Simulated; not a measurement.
The nobelium ion No74+, configuration [Ar] 3d10 (the NIST ground configuration). All-electron calculation, Dirac Kohn-Sham, PBE, spin-unpolarised, spherical densities, point nucleus. Program: a radial shooting solver on a logarithmic mesh with Libxc functionals.

Spin-orbit splittings of the eigenvalues, e(l+1/2) - e(l-1/2), with zeta = 2 splitting/(2l+1) and mean radii in bohr:

shell	occ.	splitting (eV)	zeta (eV)	<r> j=l-1/2	<r> j=l+1/2
2p	6	6543	4362	0.03790	0.04954
3p	6	1624	1083	0.1143	0.1335
3d	10	313.7	125.5	0.1141	0.1195

Cost: the run behind this took 0.08 s (wall time) on one thread (processor not recorded).
